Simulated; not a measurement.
PBE against PBE0 for [C3H9Ge]+. Each level is taken at its own relaxed geometries (where no basis is named, def2-TZVP; DFT functionals carry a dispersion term only where D3 is named).

The structure compared is the lowest at PBE0 among those that both levels reach and that pass the checks made (modes over 15 cm⁻¹, clear bonding, no singlet with degenerate open orbitals and, where defined, T1 under 0.022 for singlets or 0.03 for open shells and <S²> within 0.1 of the pure value). Its geometry at PBE0:

```xyz
13

C     -0.4083     1.4552    -0.2444
C     -0.1714     0.0566     0.0142
C     -1.2881    -0.8446     0.1635
Ge     1.7188    -0.6227     0.1078
H     -1.4030     1.6936    -0.6277
H     -0.3774     1.8585     0.7957
H      0.3971     1.9747    -0.7662
H     -2.2516    -0.3628     0.3423
H     -1.3461    -1.2832    -0.8601
H     -1.1012    -1.6990     0.8163
H      1.6923    -1.8879     0.9565
H      2.0097    -0.8766    -1.3746
H      2.5293     0.5382     0.6768
```
Charge +1, spin multiplicity 1.

```
quantity                                                PBE  r2SCAN  B3LYP (VWN5)   PBE0  PBE − PBE0
----------------------------------------------------  -----  ------  ------------  -----  ----------
triplet above singlet (kcal/mol)                       50.3    48.0          51.7   50.4         0.0
mean C–C bond of the singlet (Å)                      1.449   1.445         1.449  1.442      +0.007
mean C–Ge bond of the singlet (Å)                     2.016   2.002         2.028  2.011      +0.005
mean C–H bond of the singlet (Å)                      1.107   1.100         1.099  1.100      +0.008
mean Ge–H bond of the singlet (Å)                     1.538   1.524         1.529  1.527      +0.011
highest mode of the singlet (cm⁻¹)                     3071    3142          3131   3163         -92
harmonic zero-point energy of the singlet (kcal/mol)  61.81   63.64         63.65  63.88       -2.08
```

Energy differences are electronic, without zero-point terms. Open shells are unrestricted. Singlets are unrestricted at PBE, r2SCAN, B3LYP (VWN5), PBE0. Only some starts were tried; other isomers or loose complexes may lie lower. Modes are matched by rank, not by symmetry. The multiplicity alone is fixed; the levels may sit in different spatial states. 

PBE0 is itself an approximate functional, so these are differences between two approximations. Differences are taken before rounding.
Like structures have the same bonds, angles within 12° and torsions within 30°; open shells and d-metal species must also agree within 0.045 Å and 12 % in the top mode, and such a diatomic may not be both longer by over 0.015 Å and stiffer by over 3 % at one level, to screen out the grossest mismatches of electronic state.
Bonds are judged by distance (1.2 times the sum of covalent radii, 1.32 for bridging hydrogen, 1.5 where pieces are held stiffly; atoms across a flat four-ring of two O, N, S or halogen bridges, and doubly bridged s-block atoms, are not joined).
